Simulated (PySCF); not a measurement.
**Substituent chemical shifts**

Parent skeleton `[CH:1]#[C:2][SiH3:3]`; one hydrogen on atom 3 is replaced by X. Hydrogens on one atom are averaged.

Computed data (PySCF 2.14): PBE0/pcSseg-1 with gauge-including orbitals, coordinates at the GFN2-xTB level. No solvent model, equivalent nuclei averaged, one conformer, no relativistic terms.

Scale: ¹³C, ²⁹Si, ¹H against TMS (reference shieldings calculated alike).

Parent (X = H): C1 105.4, C2 82.8, Si3 -98.4, H(C1) 1.87, H(Si3) 4.22 ppm. Effects are Δδ = δ(X) − δ(H), positive for deshielding.

(1) Order these by the shift of H(Si3), most shielded first.
A. X = CHCl2
B. X = SCH3
C. X = Ph
D. X = CH2CN

(2) Order these by the shift of C1, most shielded first.
A. X = COCF3
B. X = SCH3
C. X = NMe2
D. X = CH=NMe

(3) Order these by the shift of Si3, most shielded first.
A. X = NMe2
B. X = CH=NMe
C. X = COCF3
D. X = Ph
E. X = SCH3
F. X = CHCl2

## Answers

(1) A (+0.26 ppm), D (+0.41 ppm), B (+0.70 ppm), C (+0.87 ppm).

(2) C (-2.5 ppm), B (-0.1 ppm), D (+2.0 ppm), A (+5.4 ppm).

(3) B (+1.5 ppm), C (+17.6 ppm), D (+31.3 ppm), F (+40.6 ppm), A (+45.5 ppm), E (+47.2 ppm).

Run times: 8 timed runs behind this (PBE0/pcSseg-1 NMR shielding; inputs of 7 to 17 atoms) took 3.4 s to 2 min of wall time each (median 37 s), on one thread of Intel Xeon at 2.5 GHz or Intel Xeon at 2.7 GHz (where recorded). Some hosts were shared with other jobs, which can slow a run.
